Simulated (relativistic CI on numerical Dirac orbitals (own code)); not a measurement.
## Energy levels of Ts84+

Method of calculation: Dirac-Coulomb-Breit CI, KLI orbitals optimised for each configuration, model QED (radiative potential, 1s self-energy scaled to tabulated hydrogen-like ionisation energies up to Z = 110 and extrapolated), unscaled Slater integrals (own radial code, finite nucleus).

Configuration list (outside the closed core [Ar] 3d10): 4s²4p³, 4s²4p²4d, 4s4p⁴, 4s²4p4d², 4s²4p²4f, 4p⁵, 4s4p³4d, 4s²4p4f², 4s4p³4f, 4s²4p4d4f, 4p³4d², 4s4p²4d², 4p³4f², 4p⁴4d, 4s4p²4d4f, 4s²4p²5s. Levels of other configurations are missing.

The lowest level is 4s²4p³ ²P°3/2, with 50 % of that term; Hund's rules for 4s²4p³ give ⁴S° with J = 3/2, of which the calculation keeps J, while another term leads.

```csv
No.,Configuration,Term,J,E (eV),%,Next component (%),Landé g,jj configuration (%)
1,4s²4p³,²P°,3/2,0.00,50,28 ²D°,1.321,4p3/2 (100)
2,4s²4p²4d,²D,3/2,319.42,44,32 ⁴F,0.780,4p1/2^2 4d3/2 (100)
3,4s²4p²4d,²D,5/2,545.51,37,18 ⁴D,1.186,4p1/2^2 4d5/2 (100)
4,4s²4p²4f,²F°,5/2,882.85,42,29 ⁴G°,0.841,4p1/2^2 4f5/2 (100)
5,4s²4p²4f,²F°,7/2,956.01,38,17 ⁴F°,1.129,4p1/2^2 4f7/2 (100)
6,4s²4p³,⁴S°,3/2,1230.80,55,44 ²D°,1.452,4p1/2 4p3/2^2 (100)
7,4s²4p³,²D°,5/2,1239.68,100,,1.181,4p1/2 4p3/2^2 (100)
8,4s²4p³,²P°,1/2,1253.37,100,,0.640,4p1/2 4p3/2^2 (100)
9,4s4p⁴,⁴P,5/2,1455.87,66,31 ²D,1.449,4s 4p3/2^2 (98)
10,4s4p⁴,²S,1/2,1485.59,63,22 ⁴P,1.986,4s 4p3/2^2 (95)
11,4s4p⁴,²P,3/2,1487.06,48,31 ²D,1.176,4s 4p3/2^2 (90)
12,4s²4p²4d,⁴F,5/2,1546.73,46,44 ²F,0.955,4p1/2 4p3/2 4d3/2 (99)
13,4s²4p²4d,⁴F,3/2,1549.08,40,26 ⁴D,0.880,4p1/2 4p3/2 4d3/2 (98)
14,4s²4p²4d,⁴D,1/2,1549.16,80,15 ²P,0.187,4p1/2 4p3/2 4d3/2 (99)
15,4s²4p²4d,²G,7/2,1557.08,58,25 ²F,1.000,4p1/2 4p3/2 4d3/2 (100)
16,4s²4p²4d,²D,5/2,1587.04,39,27 ²F,1.129,4p1/2 4p3/2 4d3/2 (98)
17,4s²4p²4d,²D,3/2,1591.88,37,26 ²P,1.177,4p1/2 4p3/2 4d3/2 (92)
18,4s²4p²4d,²P,1/2,1593.29,40,32 ⁴P,1.663,4p1/2 4p3/2 4d3/2 (96)
19,4s²4p²4d,⁴D,7/2,1757.06,49,35 ⁴F,1.300,4p1/2 4p3/2 4d5/2 (100)
20,4s²4p²4d,²G,9/2,1767.69,66,34 ⁴F,1.170,4p1/2 4p3/2 4d5/2 (100)
21,4s4p³4d,⁴D°,5/2,1771.26,29,19 ⁴F°,1.226,4s 4p3/2 4d3/2 (99)
22,4s²4p²4d,²P,3/2,1771.64,49,22 ⁴P,1.313,4p1/2 4p3/2 4d5/2 (99)
23,4s4p³4d,⁴D°,3/2,1772.19,30,18 ⁶D°,1.227,4s 4p3/2 4d3/2 (99)
24,4s4p³4d,⁴P°,1/2,1772.98,48,23 ⁶D°,2.244,4s 4p3/2 4d3/2 (99)
25,4s²4p²4d,²F,5/2,1775.35,39,33 ²D,1.094,4p1/2 4p3/2 4d5/2 (100)
26,4s4p³4d,²F°,7/2,1782.25,28,22 ⁴F°,1.200,4s 4p3/2 4d3/2 (99)
27,4s²4p²4d,⁴P,5/2,1792.24,43,35 ²D,1.295,4p1/2 4p3/2 4d5/2 (99)
28,4s²4p²4d,²F,7/2,1796.08,69,18 ⁴F,1.133,4p1/2 4p3/2 4d5/2 (99)
29,4s4p³4d,²D°,3/2,1799.93,35,19 ⁴D°,1.003,4s 4p3/2 4d3/2 (94)
30,4s²4p²4d,²D,3/2,1800.96,60,23 ²P,0.934,4p1/2 4p3/2 4d5/2 (99)
```

Energies count from the lowest computed level; ° marks odd parity. Filled j subshells are mostly left out of the jj labels.

The mean weight of the leading LS term, summed over parents, in these 30 levels is 51 %, and that of the leading jj configuration (from the same eigenvectors) 98 %, so jj coupling describes them better and the LS labels are nominal.

At this charge energies of transitions that change n are usually good to better than 1 %, and those within a shell (Δn = 0) to a few per cent.

LS names give the leading component of a level, which can be under half, so a name can repeat, a term be missing and a line seem to break the LS rules.

Time and hardware: the run behind this needed 1.3 s of wall time on one thread (processor not recorded).
